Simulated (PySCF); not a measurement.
HF₃Sn (SMILES [F][SnH]([F])[F]), singlet, at a GFN2-xTB geometry (such geometries of metal compounds can be far from the true shape) (all electrons, no relativity), with bond 3-1 at 1.8 times its length.

Input for PySCF:
```python
from pyscf import gto, scf, mcscf, mrpt
import numpy

mol = gto.Mole()
mol.atom = '''
    Sn   -0.131978   -0.044108    0.223633
    F     1.763395    0.135539    0.408496
    F    -0.438571   -2.486740   -2.183511
    F    -0.620115    1.546643   -0.719829
    H    -0.969851   -0.324129    1.643382
'''
mol.basis = 'sto-3g'
mol.charge = 0
mol.spin = 0
mol.verbose = 4
mol.build()

mf = scf.RHF(mol)
mf.kernel()
mc = mcscf.CASCI(mf, 5, 6)
mc.fix_spin_(ss=0.0)
mc.kernel()
occ = numpy.linalg.eigvalsh(mc.fcisolver.make_rdm1(mc.ci, mc.ncas, mc.nelecas))[::-1]
ss = mc.fcisolver.spin_square(mc.ci, mc.ncas, mc.nelecas)[0]
print('natural occupations', occ.round(4), ' <S^2>', round(ss, 4))
e2 = mrpt.NEVPT(mc).kernel()
print('E(NEVPT2) = %.10f' % (mc.e_tot + e2))
```

What does this run give for the SCF-reference Mulliken (on the basis functions themselves) charges in atom order, number of basis functions, SCF-reference dipole moment, natural occupations of the active orbitals, nuclear repulsion energy?


| Quantity | Result |
|---|---|
| SCF-reference Mulliken (on the basis functions themselves) charges in atom order | Sn1 1.03, F2 -0.32, F3 -0.23, F4 -0.32, H5 -0.16 |
| number of basis functions | 43 |
| SCF-reference dipole moment | 3.20 D |
| natural occupations of the active orbitals | 2.00, 2.00, 1.18, 0.82, 0.00 |
| nuclear repulsion energy | 372.4754 Eh |
